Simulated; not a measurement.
`FCOB[SiH3]`, charge 0, multiplicity 1.

**Question.** Give a relaxed structure at PBE0-D4/def2-TZVP. (Estimate.)

**Answer.** Computed: 
Z-matrix (Å, degrees):
```
C
O 1 1.391
F 1 1.366 2 109.6
H 1 1.091 2 107.8 3 -117.7
H 1 1.094 2 111.3 3 119.1
B 2 1.356 1 121.8 3 -70.4
Si 6 2.034 2 126.5 1 -1.4
H 6 1.200 2 114.0 1 177.7
H 7 1.490 6 108.0 2 107.5
H 7 1.490 6 115.5 2 -13.7
H 7 1.489 6 109.1 2 -135.7
```
This is one stationary point; other conformers may exist.

Wall-clock time of a run on this molecule: PBE0-D4/def2-TZVP vibrational analysis, 2.7 min. It ran on 4 threads of virtual AMD Turin. Shared host; development build.
